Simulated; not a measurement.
The same group exchange along the group B, Ga, In.

Calculated with an electronic-structure code (gas phase, PBE0-D4/def2-TZVP geometries, no zero-point term in ΔE). CCSD(T)/CBS adds triple-zeta CCSD(T) − MP2 to the extrapolated MP2 energy (def2 sets, frozen cores). DFT in def2-TZVPP. def2 core potentials past Kr. For Ga, In outer-core shells are correlated without core-valence functions, which leaves a few kJ/mol of doubt a bond. Scalar relativity is left out up to krypton. One conformer a species, not always the lowest. Close contacts that the SMILES don't draw, and that count in the energies: Ga···O 2.21 Å in `OC[CH2][GaH2]`; In···O 2.48 Å in `OC[CH2][InH2]`.

```json
{"reaction": "`BCCO` + propane → `BC(C)C` + ethanol", "r2SCAN-D4 (kcal/mol)": "1.7", "PBE0-D4 (kcal/mol)": "1.7", "ωB97X-V (kcal/mol)": "1.8", "CCSD/CBS(def2) (kcal/mol)": "1.7", "CCSD(T)/CBS(def2) (kcal/mol)": "1.5"}
{"reaction": "`OC[CH2][GaH2]` + propane → `C[CH](C)[GaH2]` + ethanol", "r2SCAN-D4 (kcal/mol)": "10.6", "PBE0-D4 (kcal/mol)": "9.5", "ωB97X-V (kcal/mol)": "10.2", "CCSD/CBS(def2) (kcal/mol)": "9.5", "CCSD(T)/CBS(def2) (kcal/mol)": "9.7"}
{"reaction": "`OC[CH2][InH2]` + propane → `C[CH](C)[InH2]` + ethanol", "r2SCAN-D4 (kcal/mol)": "9.6", "PBE0-D4 (kcal/mol)": "8.5", "ωB97X-V (kcal/mol)": "9.6", "CCSD/CBS(def2) (kcal/mol)": "9.4", "CCSD(T)/CBS(def2) (kcal/mol)": "9.6"}
```

Largest T1 diagnostic: 0.013, for `OC[CH2][InH2]`.

Wall times of runs on species here (9 to 13 atoms): PBE0-D4/def2-TZVPP single point (8 runs), 1.6 to 7 s each; wB97X-V/def2-TZVPP single point (8 runs), 4.2 to 18 s each; PBE0-D4/def2-TZVP relaxation (8 runs), 12 s to 1.8 min each; PBE0-D4/def2-TZVP vibrational analysis (8 runs), 63 s to 10 min each. They ran on 2 to 4 threads of various Arm Neoverse and Intel Xeon processors (where recorded). Some hosts were shared with other jobs. The program was a development build.
